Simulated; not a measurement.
Input:

Input:
```yaml
crystal:
  periodic: [false, false, false]
  atoms:
    - {symbol: Sn, position_ang: [0.00000000, 0.00000000, 0.00000000]}
    - {symbol: O, position_ang: [-0.00000000, -0.00000000, -1.81395677]}
    - {symbol: O, position_ang: [0.00000000, 0.00000000, 1.81395677]}
basis:
  gaussian:
    orbitals: STO-3G
magnetization: {spin_polarized: false}
correlation: {method: ccsd_t, electrons: outside_noble_gas}
```

**Question.** Predict the final energy.

**Answer.** -6111.04055 Eh (CCSD(T)/STO-3G). The basis has 37 functions.
